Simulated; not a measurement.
Gas-phase electronic energies from the program, PBE0-D4/def2-TZVP geometries. CBS: MP2 limit from def2 TZ/QZ plus the TZ coupled-cluster correction, frozen cores. Functionals use def2-TZVPP. def2 core potentials past Kr. For I outer-core shells are correlated without core-valence functions, which leaves a few kJ/mol of doubt a bond. One conformer a species, not always the lowest.

Consider the substitution at a C–N bond: `BN([SiH2]Cl)c1ccccc1` + HI → `Ic1ccccc1` + `BN[SiH2]Cl`.

| species | BLYP energy (Eh) |
| --- | --- |
| `BN([SiH2]Cl)c1ccccc1` | -1063.43734 |
| HI | -298.25099 |
| `Ic1ccccc1` | -529.28124 |
| `BN[SiH2]Cl` | -832.41623 |

Question: Work out ΔE.

Answer: ΔE = (-529.28124) + (-832.41623) − (-1063.43734) − (-298.25099) = -0.00914 Eh = -5.7 kcal/mol. CCSD(T)/CBS gives -3.5 kcal/mol.

Largest T1 diagnostic among the species: 0.011.

The D4 term adds +3.0 kcal/mol with B3LYP and +1.9 kcal/mol with PBE0; it sums over pairs of atoms, weighted by their polarisabilities, and B3LYP, whose exchange is more repulsive, gets the larger term. From PBE to PBE0 (25 % exact exchange), in def2-TZVPP and without D4, ΔE moves by +0.9 kcal/mol. At CCSD(T), def2-SVP lies +6.6 kcal/mol from the extrapolated value and def2-TZVPP +1.2 kcal/mol.

B3LYP here is the variant with VWN-RPA as its local correlation; programs differ in this.

Wall times of runs on species here (2 to 19 atoms): PBE0-D4/def2-TZVPP single point (4 runs), 0.35 to 12 s each on 2 to 4 threads, plus one NVIDIA H100 GPU for 2 of the runs; PBE0-D4/def2-TZVP vibrational analysis (3 runs), 3.6 s to 4 min each on 2 threads, plus one NVIDIA H100 GPU for one of the runs. The processor was AMD EPYC 7R13 (where recorded). Some hosts and some GPUs were shared, and the program was a development build.
